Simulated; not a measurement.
`FC[SiH2]O[SiH3]` + `OB[SiH3]` → `FCOB[SiH3]` + `[SiH3]O[SiH3]`  (substitution at a C–Si bond)

Gas-phase electronic energies from the program, PBE0-D4/def2-TZVP geometries. CCSD(T)/CBS is the MP2 limit (def2-TZVPP, def2-QZVPP) plus CCSD(T) − MP2 in def2-TZVPP, frozen cores. DFT in def2-TZVPP. One conformer a species, not always the lowest.

| level | ΔE (eV) |
| --- | --- |
| PBE-D4 | 0.44 |
| r2SCAN | 0.40 |
| HF/def2-TZVPP | 0.28 |
| MP2/def2-TZVPP | 0.41 |
| SCS-MP2/def2-TZVPP | 0.38 |
| CCSD(T)/def2-TZVPP | 0.38 |
| HF/CBS(def2) | 0.28 |
| CCSD/CBS(def2) | 0.43 |

What does CCSD(T)/CBS give? (Estimate.)

Computed: +0.43 eV. The listed levels differ from it by 0.01, -0.03, -0.15, -0.02, -0.05, -0.05, -0.15, 0.00 eV.

Largest T1 diagnostic among the species: 0.014.

In def2-TZVPP, CCSD(T) changes the Hartree–Fock value by +0.10 eV (the triples alone add −0.00 eV) and MP2 changes it by +0.14 eV.

CCSD(T)/CBS has its own doubt, a few kJ/mol and more with outer-core shells, so smaller differences from it don't rank the levels.

Wall-clock times of runs on species here (8 to 12 atoms): PBE-D4/def2-TZVPP single point (4 runs), 1.1 to 2.8 s each; CCSD(T)/def2-TZVPP single point (4 runs), 17 s to 3.9 min each. They ran on 2 to 4 threads of various AMD EPYC and Arm Neoverse processors. The hosts were shared, and the program was a development build.
